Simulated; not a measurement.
## Nudged elastic band run: AlClHSe

The input (input.yaml):

```yaml
crystal:
  periodic: [false, false, false]
  atoms:
    - { symbol: Cl, position_ang: [-2.585793, -0.229427, -0.242512] }
    - { symbol: Al, position_ang: [-0.702, 0.63504, 0.190139] }
    - { symbol: Se, position_ang: [1.169255, -0.71341, -0.186419] }
    - { symbol: H, position_ang: [2.118538, 0.307788, 0.238792] }
magnetization:
  spin_polarized: true
  initial_magnetization: 1
basis:
  gaussian: { orbitals: def2-SVP }
hamiltonian:
  xc: hf
neb:
  order_check: false
  images: 5
  f_tol: 0.2
  max_iterations: 60
  final_atoms:
    - { symbol: Cl, position_ang: [-2.03851214, 0.26731018, -0.02874276] }
    - { symbol: Al, position_ang: [0.06065944, 0.16012469, 0.06136732] }
    - { symbol: Se, position_ang: [1.08145916, -1.81163962, -0.58593468] }
    - { symbol: H, position_ang: [0.89639354, 1.38419575, 0.55331012] }
  initial_path:
    images:
      - { positions_ang: [[-2.585793, -0.229427, -0.242512], [-0.702, 0.63504, 0.190139], [1.169255, -0.71341, -0.186419], [2.118538, 0.307788, 0.238792]] }
      - { positions_ang: [[-2.51488908, -0.14762637, -0.20921256], [-0.60233297, 0.56698106, 0.17204308], [1.23909562, -0.83566952, -0.22533142], [1.87812642, 0.41630583, 0.2625009]] }
      - { positions_ang: [[-2.44398515, -0.06582575, -0.17591312], [-0.50266593, 0.49892213, 0.15394715], [1.30893624, -0.95792904, -0.26424383], [1.63771484, 0.52482366, 0.2862098]] }
      - { positions_ang: [[-2.37308123, 0.01597488, -0.14261368], [-0.4029989, 0.43086319, 0.13585123], [1.37877687, -1.08018856, -0.30315625], [1.39730326, 0.63334149, 0.3099187]] }
      - { positions_ang: [[-2.2615582, 0.09975331, -0.10465671], [-0.24844612, 0.34061702, 0.11102326], [1.27967096, -1.32400558, -0.39741572], [1.23033335, 0.88362624, 0.39104918]] }
      - { positions_ang: [[-2.15003517, 0.18353174, -0.06669974], [-0.09389334, 0.25037086, 0.08619529], [1.18056506, -1.5678226, -0.4916752], [1.06336344, 1.133911, 0.47217965]] }
      - { positions_ang: [[-2.03851214, 0.26731018, -0.02874276], [0.06065944, 0.16012469, 0.06136732], [1.08145916, -1.81163962, -0.58593468], [0.89639354, 1.38419575, 0.55331012]] }
```

Run as:

```bash
$ dft run input.yaml --threads 1 --pin off --max-ram 2048MiB --backend cpu --events-out ev --progress --plain --runs-dir out
```

Output, in part (warnings, iteration lines, the closing report on the highest movable image, with atoms numbered from 0):

```
NEB end point (image 0): max|allowed force component| = 1.773e-2 eV/Å (the criterion of neb.relax_end_points is 4.000e-2)
NEB end point (image 6): max|allowed force component| = 3.623e-3 eV/Å (the criterion of neb.relax_end_points is 4.000e-2)
NEB iter   1: max|band force component| = 2.419e0 eV/Å  barrier→ = 1.5820 eV  barrier← = 1.9939 eV  Δτ_max = 0.1989 Å  (710 SCF iters)
NEB iter   2: max|band force component| = 3.937e-1 eV/Å  barrier→ = 1.5491 eV  barrier← = 1.9610 eV  CI = image 3  Δτ_max = 0.0262 Å  (250 SCF iters)
NEB iter   3: max|band force component| = 2.300e-1 eV/Å  barrier→ = 1.5344 eV  barrier← = 1.9463 eV  CI = image 3  Δτ_max = 0.0117 Å  (220 SCF iters)
NEB iter   4: max|band force component| = 7.049e-2 eV/Å  barrier→ = 1.5325 eV  barrier← = 1.9444 eV  CI = image 3  Δτ_max = 0.0000 Å  (662 SCF iters)
Total energy: -84392.36317323 eV, -3101.3621434178 hartree
Atom 0 at    -2.423376     0.147509    -0.097371 Å, force    -0.067132    -0.005065    -0.004541 eV/Å
Atom 1 at    -0.342138     0.225220     0.062849 Å, force     0.047009     0.010294     0.003316 eV/Å
Atom 2 at     1.464844    -1.054085    -0.287232 Å, force     0.004904     0.023983     0.009254 eV/Å
Atom 3 at     1.300670     0.681347     0.321754 Å, force     0.015219    -0.029212    -0.008029 eV/Å
Dipole moment:    -0.098506     0.207155     0.070301 e Å
```

The forces met the threshold. The threshold of 0.2 eV/Å is loose, so the images may lie well off the minimum-energy path. Another band between the same ends (5 images) ends at a top of the same energy, where a vibrational analysis finds 1 clearly imaginary mode.

Final band (atoms are numbered from 1 in the order of the input):

```tsv
image	path coordinate (Å)	energy (kJ/mol)	Se3–H4 (Å)	Al2–H4 (Å)
0	0.00	0.0	1.46	2.84
1	0.42	14.6	1.46	2.46
2	0.85	60.6	1.50	2.04
3	1.27	147.9	1.85	1.72
4	1.73	57.4	2.40	1.59
5	2.18	-16.7	2.94	1.56
6	2.64	-39.7	3.40	1.56
```

Run time: 62 s on 1 thread of AMD EPYC 7R43 64-Core Processor (Zen 3), with other jobs on the host, peak memory 0.23 GiB.
